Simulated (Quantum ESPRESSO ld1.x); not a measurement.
Input file for ld1.x (Quantum ESPRESSO 7.5):

```
 &input
    atom='Ar',
    iswitch=1,
    rel=1,
    dft='PZ',
    config='[Ar] 4s0 3d0',
    verbosity='high',
    prefix='ld1',
    max_out_wfc=37,
    file_charge='ld1.rho',
 /
```

Output (excerpt):

```
     Program LD1 v.7.5 starts

     --------------------------- All-electron run ----------------------------

     scalar relativistic calculation

     atomic number is 18.00
     dft =PZ   lsd =0 sic =0 latt =0  beta=0.20 tr2=1.0E-14
     Exchange-correlation= PZ
                           (   1   1   0   0   0   0   0)
     mesh =1937 r(mesh) =  99.24864 a.u. xmin = -8.00 dx = 0.00800
     1 Ry =  13.60569312 eV, c = 137.03599908

     n l     nl                  e(Ry)          e(Ha)          e(eV)
     1 0     1S 1( 2.00)    -228.608435878    -114.304217939  -3110.3762239
     2 0     2S 1( 2.00)     -21.754163604     -10.877081802   -295.9804741
     2 1     2P 1( 6.00)     -16.896658920      -8.448329460   -229.8907561
     3 0     3S 1( 2.00)      -1.783310459      -0.891655230    -24.2631749
     3 1     3P 1( 6.00)      -0.763404603      -0.381702301    -10.3866488
     4 0     4S 1( 0.00)      -0.019717126      -0.009858563     -0.2682652
     3 2     3D 1( 0.00)       0.000609119       0.000304559      0.0082875

     final scf error:  6.6E-15 reached in  37 iterations

     Etot =   -1055.614401 Ry,    -527.807200 Ha,  -14362.365591 eV

     Ekin =    1060.355318 Ry,     530.177659 Ha,   14426.869064 eV
     Encl =   -2521.553386 Ry,   -1260.776693 Ha,  -34307.481559 eV
     Eh   =     464.279005 Ry,     232.139502 Ha,    6316.837664 eV
     Exc  =     -58.695338 Ry,     -29.347669 Ha,    -798.590760 eV
```

Run on one thread of a shared host, so times are rough (Intel(R) Xeon(R) Processor @ 2.60GHz): 0.79 s of CPU time, 0.94 s wall, 37 iterations on 1937 mesh points.
